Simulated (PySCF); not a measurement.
# Po²⁺ (polonium, charge +2) across methods

[Xe] 4f14 5d10 6s1 6p3, high-spin 5S determinant (an excited configuration). All numbers are calculated (PySCF 2.14, scalar relativity by spin-free X2C-1e, in ANO-RCC-VTZP).

```csv
method,E (hartree),mean ε 5d β (eV),mean ε 6s α (eV),mean ε 6p α (eV),Σ⟨r²⟩ (bohr²),⟨S²⟩
UHF,-22189.42065,-61.908,-43.882,-27.750,54.62,6.006
TPSSh,-22194.76,-53.650,-37.038,-23.779,54.34,6.002
LDA,-22182.41,-52.614,-36.301,-23.353,54.27,6.001
r2SCAN0,-22195.36,-55.671,-39.006,-24.898,54.18,6.004
M06-2X,-22197.97,-57.354,-41.251,-26.066,53.84,6.003
PBE,-22195.74,-52.432,-36.106,-23.238,54.34,6.002
PBE0,-22195.42,-55.135,-38.297,-24.540,54.29,6.002
r2SCAN,-22195.64,-53.199,-37.058,-23.734,54.20,6.004
```

Spin-orbit coupling, which splits the p, d and f shells strongly at this Z, is absent. Spin-orbit coupling is strong in this species (close to jj coupling), so the high-spin LS determinant is a model state, not a physical level.
